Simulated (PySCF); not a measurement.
Isomers of C4H8O3, one conformer each; single-point electronic energies without zero-point terms and without any empirical dispersion term.

Level: CAM-B3LYP/def2-SVPD in PySCF, non-relativistic, each on one gas-phase PBE0-D3(BJ)/def2-SVP geometry that isn't relaxed in the solvent. The solvent is an IEF-PCM continuum (cavity from Bondi-type radii × 1.2). Specific hydrogen bonds and non-electrostatic terms are outside this model.

| isomer | relative energy, gas (kcal/mol) | dipole (D) |
| --- | --- | --- |
| ethyl methyl carbonate, `O=C(OC)OCC` | 0.0 | 0.44 |
| ethoxyacetic acid, `C(COCC)(O)=O` | 6.6 | 1.64 |

Problem. How do the relative energies look in cyclohexane (ε = 2.017)?

Solution. 
| isomer | relative energy, solvent (kcal/mol) | E(solvent) − E(gas) (kcal/mol) | dipole in solvent (D) |
| --- | --- | --- | --- |
| ethyl methyl carbonate, `O=C(OC)OCC` | 0.0 | -2.3 | 0.49 |
| ethoxyacetic acid, `C(COCC)(O)=O` | 5.5 | -3.4 | 1.79 |

The order is unchanged. Conformers: `[CH3:1][CH2:2][O:3][C:4](=[O:5])[O:6][CH3:7]` with C1–C2–O3–C4 -81°, C2–O3–C4–O5 -3°, O3–C4–O6–C7 180°; `[CH3:1][CH2:2][O:3][CH2:4][C:5](=[O:6])[OH:7]` with C1–C2–O3–C4 177°, C2–O3–C4–C5 -76°, O3–C4–C5–O6 169°, C4–C5–O7–H -179°. ethoxyacetic acid, `C(COCC)(O)=O` gains most from the continuum, and it has the largest gas-phase dipole. The gains span 1.1 kcal/mol, the gas-phase energies 6.6 kcal/mol.

Time and hardware: 4 timed runs behind this (TDDFT CAM-B3LYP/def2-SVPD; inputs of 15 atoms) needed 52 s to 4.3 min of wall time each, on one thread (processor not recorded).
